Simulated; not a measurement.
The gradient vanishes at this geometry of C3H5Ga (point group Cs), reached from a start meant as HC≡C–CH2–GaH2, with one Ga–H bond stretched by 0.9 Å.

```xyz
9

C     -1.5745     0.2275    -0.5544
C     -0.8423    -0.5022     0.0967
C      0.3586    -0.9658     0.7024
Ga     0.9493     0.7648    -0.2344
H     -2.4005     0.6790    -1.0545
H      0.3629    -0.9447     1.7889
H      0.7541    -1.8900     0.2897
H      1.5000     0.5821    -1.6805
H      0.8924     2.0491     0.6463
```
Charge 0, spin multiplicity 1.

Minimum or saddle, according to PBE0/def2-TZVP, restricted as run?

Minimum. Harmonic wavenumbers (cm⁻¹): 62, 340, 386, 439, 441, 542, 600, 636, 655, 717, 746, 931, 1040, 1083, 1439, 2001, 2010, 2101, 3127, 3200, 3456. Another start of this set ends 45.5 kJ/mol lower at this level (bonds 1 C–C, 2 C–Ga, 4 C–H, 1 Ga–H; C1). The multiplicity was held at 1; other spin states were not compared, and one may lie lower.
